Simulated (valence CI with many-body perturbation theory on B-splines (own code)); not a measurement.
Questions on Mc¹¹⁺

Computed by relativistic CI+MBPT: four valence electrons over a frozen Dirac-Fock core [Rn] 5f14, a basis of 7 s, 7 p, 8 d, 6 f, 4 g, 1 h functions for each j, with the one-electron correlation potential Σ1, the two-electron term Σ2, the three-electron term Σ3, Breit, model QED; selected CI, second order for the rest, scaled by the run's own slope (own B-spline code, finite nucleus).

No measured spectrum was set against this ion. As an estimate, terms of the open shell hold to 2 to 4 % of their energy, and close levels can change places. Only levels of the ground parity were solved; by the run's estimate the other parity begins above the list, which can be wrong where configurations are misplaced. The start configuration was taken from a lighter ion of the sequence.

Levels are named by their leading jj configuration (3d3/2^4 stands for four electrons in 3d with j = 3/2), which in mixed levels can hold well under half, so a name can repeat and another be missing.

Rates and lifetimes use the calculated energies. Strong lines usually hold to 10 to 20 %, long lifetimes can be off by a factor of two.

Question: What is the ground level?

Answer: (6d3/2^4) J=0, composition 58 % 6d4 3P + 29 % 6d4 5D + 12 % 6d4 1S.

Question: How well does LS coupling describe the low levels?

Answer: Among the lowest 20 levels the leading LS term, summed over configurations, holds 47 % on average. For single configurations the figures are 47 % in LS and 94 % in jj coupling. Terms mix most in the J = 3 level at 7.784 eV, where the leading one holds 29 %.

Question: What is the ionisation energy?

Answer: 182.95 eV.

The run behind this took 2.9 min of wall time on one thread of Arm Neoverse N1. The host was shared with other jobs, which can slow a run.
